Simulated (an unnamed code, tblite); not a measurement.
Series Mo(N)X3: vertical triplet (eV) at several levels, gas phase, relaxed structures; the unnamed code, xTB through tblite. Core potentials for Mo in the def2 sets, no spin–orbit coupling. xTB has no spin-polarisation term. Names give formal oxidation states. The structures are stationary points that may keep the symmetry of their start. Remarks come from the PBE and PBE0 runs and from stability tests at other levels; not every state was tested. HOMO above LUMO (over both spins in singlets and doublets, within one spin in higher multiplets; at PBE or PBE0), or a gap under 0.15 eV within one spin, warns that the state may not be the lowest or that an electron is smeared out.

```
               species    state           geometry  GFN1-xTB  GFN2-xTB  PBE-D4/def2-TZVP  r2SCAN-D4/def2-TZVP  PBE0-D4/def2-TZVP                                                                                remarks
                MoNCl3  singlet  B3LYP-D4/def2-SVP      3.01      2.04              3.05                 3.03               3.02  restricted SCF unstable in HF, gap within one spin near zero at PBE or PBE0 (triplet)
                 MoNF3  singlet    PBE-D4/def2-SVP      3.51      2.29              3.96                 3.78               3.64                                                          restricted SCF unstable in HF
    MoN(OH)3 (MoNO3H3)  singlet  B3LYP-D4/def2-SVP      4.09      3.02              4.53                 4.41               4.28  restricted SCF unstable in HF, gap within one spin near zero at PBE or PBE0 (triplet)
    MoN(NH2)3 (MoN4H6)  singlet    PBE-D4/def2-SVP      3.57      3.17              3.99                 4.01               4.02                                                          restricted SCF unstable in HF
MoN(NMe2)3 (C6H18MoN4)  singlet    PBE-D4/def2-SVP      3.05      2.76              3.15                 3.15               3.18                                                          restricted SCF unstable in HF
```

Over the 5 species that have every level, the mean is 3.45 at GFN1-xTB, 2.66 at GFN2-xTB, 3.73 at PBE-D4/def2-TZVP, 3.68 at r2SCAN-D4/def2-TZVP, 3.63 at PBE0-D4/def2-TZVP.

Run times: B3LYP-D4/def2-SVP relaxation in the unnamed code (2 runs, 5 to 8 atoms), 11 to 12 s each on 4 threads. Each time covers all that its run computed. The hosts were shared, so the times are rough. The unnamed code was a development build.
